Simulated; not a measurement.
Reactions of C₂H₂Cl₂Si, SMILES `C#C[SiH](Cl)Cl`.

Gas-phase electronic energies from the program, PBE0-D4/def2-TZVP geometries. CBS: MP2 limit from def2 TZ/QZ plus the TZ coupled-cluster correction, frozen cores. This one scheme is used for every species. DFT in def2-TZVPP. Elements past krypton have def2 core potentials. For Ge, Mo outer-core shells are correlated without core-valence functions, which leaves a few kJ/mol of doubt a bond. Scalar relativity is left out up to krypton. Each species was taken in one conformer, which may not be the lowest.

| reaction | B2PLYP (kcal/mol) | CCSD/CBS(def2) (kcal/mol) |
| --- | --- | --- |
| `C#C[SiH](Cl)Cl` + `[NH2][GeH2][Cl]` → `[Cl][GeH2][NH][SiH](Cl)Cl` + `C#C` | -7.3 | -9.3 |
| `C#C[SiH](Cl)Cl` + `NCSS` → `NC[SiH](Cl)Cl` + `C#CSS` | 12.6 | 13.7 |
| `C#C[SiH](Cl)Cl` + `CB(C)N[SiH3]` → `[SiH3]N[SiH](Cl)Cl` + `C#CB(C)C` | 7.0 | 6.9 |
| `C#C[SiH](Cl)Cl` + `O[SiH](F)N[SiH3]` → `O[SiH](F)[SiH](Cl)Cl` + `C#CN[SiH3]` | 44.0 | 46.1 |
| `C#C[SiH](Cl)Cl` + `O[SiH2]S[SiH3]` → `O[SiH2]S[SiH](Cl)Cl` + `C#C[SiH3]` | -1.4 | -1.7 |
| `C#C[SiH](Cl)Cl` + `C[O][Mo]([OH])([F])(=[S])[Cl]` → `C#C[SiH](Cl)OC` + `[OH][Mo]([F])(=[S])([Cl])[Cl]` | 1.3 | 1.0 |
| `C#C[SiH](Cl)Cl` + `FC1C=CC1` → `C#C[Si](F)(Cl)Cl` + `C1=CCC1` | -50.1 | -51.0 |

Problem. Give the CCSD(T)/CBS values in the same order. (An estimate is asked.)

Solution. The program gave: -9.1, 13.6, 7.3, 45.9, -2.1, 1.7, -50.9 kcal/mol.

Largest T1 diagnostic: 0.025, for `C[O][Mo]([OH])([F])(=[S])[Cl]`.

Wall times of runs on species here (4 to 15 atoms): PBE0-D4/def2-TZVPP single point (22 runs), 0.4 to 14 s each on 2 to 8 threads, plus one NVIDIA H100 GPU for 4 of the runs; PBE0-D4/def2-TZVP vibrational analysis (16 runs), 6 s to 4.8 min each on 2 to 8 threads, plus one NVIDIA H100 GPU for one of the runs. They ran on various AMD EPYC and Arm Neoverse processors (where recorded). Some hosts and some GPUs were shared with other jobs. The program was a development build.
